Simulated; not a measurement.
`[CH3][GeH]([F])[NH]C(C)(C)C` → `[CH3][GeH]([NH2])[F]` + `C=C(C)C`  (alkene loss)

Gas-phase electronic energies from the program, PBE0-D4/def2-TZVP geometries. CBS: MP2 limit from def2 TZ/QZ plus the TZ coupled-cluster correction, frozen cores. This one scheme is used for every species. Functionals use def2-TZVPP. For Ge outer-core shells are correlated without core-valence functions, which leaves a few kJ/mol of doubt a bond. Scalar relativity is left out up to krypton. One conformer a species, not always the lowest.

| species | PBE-D4 energy (Eh) |
| --- | --- |
| `[CH3][GeH]([F])[NH]C(C)(C)C` | -2430.02346 |
| `[CH3][GeH]([NH2])[F]` | -2272.93425 |
| `C=C(C)C` | -157.06230 |

Task: Work out ΔE.

Result: ΔE = (-2272.93425) + (-157.06230) − (-2430.02346) = 0.02691 Eh = +70.7 kJ/mol. CCSD(T)/CBS gives +75.5 kJ/mol.

Largest T1 diagnostic among the species: 0.011.

At CCSD(T), def2-SVP lies +19.0 kJ/mol from the extrapolated value and def2-TZVPP +0.6 kJ/mol. In def2-TZVPP, CCSD(T) changes the Hartree–Fock value by +47.1 kJ/mol (the triples alone add +4.4 kJ/mol) and MP2 changes it by +55.8 kJ/mol. Leaving LDA and LC-ωPBE aside and taking each functional with its dispersion term where it has one, the values, not all of them listed here, spread over 31.2 kJ/mol, from BLYP-D4 to ωB97X-V. LDA lies +57.6 kJ/mol from PBE without D4.

Wall-clock times of runs on species here (10 to 22 atoms): BLYP-D4/def2-TZVPP single point (3 runs), 1.6 to 2.2 s each on 4 to 6 threads, plus one NVIDIA H100 GPU for one of the runs; PBE0-D4/def2-TZVP vibrational analysis (2 runs), 95 s to 1.8 min each on 4 threads. The processor was Arm Neoverse V1 (where recorded). Some hosts and some GPUs were shared, so the times are rough. The program was a development build.
